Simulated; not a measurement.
Consider the cleavage of the B–Si bond: `CB[SiH2]C` + NH₃ → `CBN` + `C[SiH3]`.

Computed with an electronic-structure code on PBE0-D4/def2-TZVP structures; ΔE is electronic, products minus reactants. CCSD(T)/CBS is the MP2 limit (def2-TZVPP, def2-QZVPP) plus CCSD(T) − MP2 in def2-TZVPP, frozen cores. This one scheme is used for every species. One conformer a species, not always the lowest.

```tsv
species	CCSD(T)/CBS(def2) energy (Eh)
`CB[SiH2]C`	-395.38094
NH₃	-56.50880
`CBN`	-121.21267
`C[SiH3]`	-330.73916
```

Q: Work out ΔE.

A: ΔE = (-121.21267) + (-330.73916) − (-395.38094) − (-56.50880) = -0.06209 Eh = -39.0 kcal/mol.

Largest T1 diagnostic among the species: 0.011.

The D4 term adds +1.2 kcal/mol with B3LYP and +0.7 kcal/mol with PBE0; it sums over pairs of atoms, weighted by their polarisabilities, and B3LYP, whose exchange is more repulsive, gets the larger term. In def2-TZVPP, CCSD(T) changes the Hartree–Fock value by +2.2 kcal/mol (the triples alone add +0.1 kcal/mol) and MP2 changes it by +0.9 kcal/mol.

B3LYP here is the variant with VWN-RPA as its local correlation; programs differ in this.

Wall times of runs on species here (4 to 13 atoms): PBE0-D4/def2-TZVPP single point (4 runs), 0.46 to 2 s each; PBE0-D4/def2-TZVP vibrational analysis (3 runs), 7.5 to 65 s each. They ran on 2 to 4 threads of AMD EPYC 7R13 or Arm Neoverse V2 (where recorded). Some hosts were shared, so the times are rough. The program was a development build.
